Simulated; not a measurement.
`[F][Sb]([F])[SiH3]` + `[CH3][AlH][TeH]` → `[CH3][AlH][Te][SiH3]` + `[F][SbH][F]`  (cleavage of the Si–Sb bond)

Program: an electronic-structure code. Geometries: PBE0-D4/def2-TZVP. ΔE: electronic, gas phase. CCSD(T)/CBS adds triple-zeta CCSD(T) − MP2 to the extrapolated MP2 energy (def2 sets, frozen cores). Functionals use def2-TZVPP. B3LYP here is the variant with VWN-RPA as its local correlation; programs differ in this. Elements past krypton have def2 core potentials. For Sb, Te outer-core shells are correlated without core-valence functions, which leaves a few kJ/mol of doubt a bond. One conformer a species, not always the lowest.

```tsv
level	ΔE (kJ/mol)	difference from CCSD(T)/CBS
PBE-D4	-34.0	9.3
r2SCAN-D4	-39.6	3.7
PBE0-D4	-40.0	3.3
B3LYP-D4	-36.8	6.5
ωB97X-V	-41.2	2.1
ωB97M-V	-42.6	0.7
B2PLYP	-39.2	4.1
PBE	-30.6	12.7
r2SCAN	-38.7	4.6
PBE0	-37.0	6.3
B3LYP	-31.4	11.9
HF/def2-TZVPP	-43.9	-0.6
MP2/def2-TZVPP	-53.5	-10.2
SCS-MP2/def2-TZVPP	-50.4	-7.1
CCSD/def2-TZVPP	-43.6	-0.3
CCSD(T)/def2-TZVPP	-44.3	-1.0
HF/def2-QZVPP	-43.8	-0.5
MP2/def2-QZVPP	-52.9	-9.6
SCS-MP2/def2-QZVPP	-49.7	-6.4
HF/CBS(def2)	-43.8	-0.5
MP2/CBS(def2)	-52.5	-9.2
CCSD/CBS(def2)	-42.6	0.7
CCSD(T)/CBS	-43.3	0
```

Largest T1 diagnostic among the species: 0.015.

The D4 term adds −5.4 kJ/mol with B3LYP and −3.1 kJ/mol with PBE0; it sums over pairs of atoms, weighted by their polarisabilities, and B3LYP, whose exchange is more repulsive, gets the larger term. From PBE to PBE0 (25 % exact exchange), in def2-TZVPP and without D4, ΔE moves by −6.4 kJ/mol.

CCSD(T)/CBS has its own doubt, a few kJ/mol and more with outer-core shells, so smaller differences from it don't rank the levels.

Wall times of runs on species here (4 to 11 atoms): PBE-D4/def2-TZVPP single point (4 runs), 1.4 to 3.3 s each; B97M-V/def2-TZVPP single point (3 runs), 4.1 to 11 s each; wB97M-V/def2-TZVPP single point (4 runs), 6 to 18 s each; CCSD(T)/def2-TZVPP single point (4 runs), 12 s to 4.3 min each. They ran on 2 to 4 threads of Arm Neoverse V1 or Arm Neoverse V2 (where recorded). Some hosts were shared with other jobs. The program was a development build.
